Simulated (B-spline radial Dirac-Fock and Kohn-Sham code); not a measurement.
Magnetic form factor of the 4f shell of Lr⁴⁴⁺

System: the Lr⁴⁴⁺ ion in the configuration [Kr] 4d10 4f13.

The computed values come from a radial atomic solver: configuration-average Dirac-Fock orbitals. ⟨j_K⟩ is the integral of the 4f radial density with the spherical Bessel function j_K(4πsr), s = sin θ/λ.

Hund's rules give S = 1/2, L = 3, J = 7/2 for 4f13, so g = 1.143, and the dipole approximation is F = ⟨j0⟩ + C₂⟨j2⟩ with C₂ = (2 − g)/g = 0.750.

| s (Å⁻¹) | ⟨j0⟩ | ⟨j2⟩ | ⟨j4⟩ | ⟨j6⟩ | F (dipole) |
| --- | --- | --- | --- | --- | --- |
| 0 | 1.0000 | 0.0000 | 0.0000 | 0.0000 | 1.0000 |
| 0.05 | 0.9984 | 0.0006 | 0.0000 | 0.0000 | 0.9989 |
| 0.1 | 0.9937 | 0.0025 | 0.0000 | 0.0000 | 0.9956 |
| 0.15 | 0.9858 | 0.0057 | 0.0000 | 0.0000 | 0.9901 |
| 0.2 | 0.9749 | 0.0100 | 0.0000 | 0.0000 | 0.9824 |
| 0.25 | 0.9611 | 0.0154 | 0.0001 | 0.0000 | 0.9727 |
| 0.3 | 0.9444 | 0.0220 | 0.0002 | 0.0000 | 0.9609 |
| 0.35 | 0.9251 | 0.0295 | 0.0004 | 0.0000 | 0.9472 |
| 0.4 | 0.9033 | 0.0379 | 0.0006 | 0.0000 | 0.9317 |
| 0.45 | 0.8792 | 0.0470 | 0.0009 | 0.0000 | 0.9145 |
| 0.5 | 0.8529 | 0.0569 | 0.0014 | 0.0000 | 0.8956 |
| 0.6 | 0.7950 | 0.0781 | 0.0028 | 0.0001 | 0.8536 |
| 0.7 | 0.7314 | 0.1006 | 0.0049 | 0.0002 | 0.8069 |
| 0.8 | 0.6640 | 0.1232 | 0.0079 | 0.0003 | 0.7564 |
| 0.9 | 0.5946 | 0.1452 | 0.0118 | 0.0006 | 0.7036 |
| 1 | 0.5251 | 0.1657 | 0.0167 | 0.0011 | 0.6493 |
| 1.1 | 0.4569 | 0.1839 | 0.0225 | 0.0017 | 0.5948 |
| 1.2 | 0.3913 | 0.1994 | 0.0292 | 0.0027 | 0.5408 |
| 1.4 | 0.2723 | 0.2209 | 0.0446 | 0.0055 | 0.4379 |
| 1.6 | 0.1735 | 0.2292 | 0.0614 | 0.0099 | 0.3453 |

Radial moments of the shell: ⟨r²⟩ = 0.08612, ⟨r⁴⟩ = 0.01203, ⟨r⁶⟩ = 0.002492 in powers of bohr.
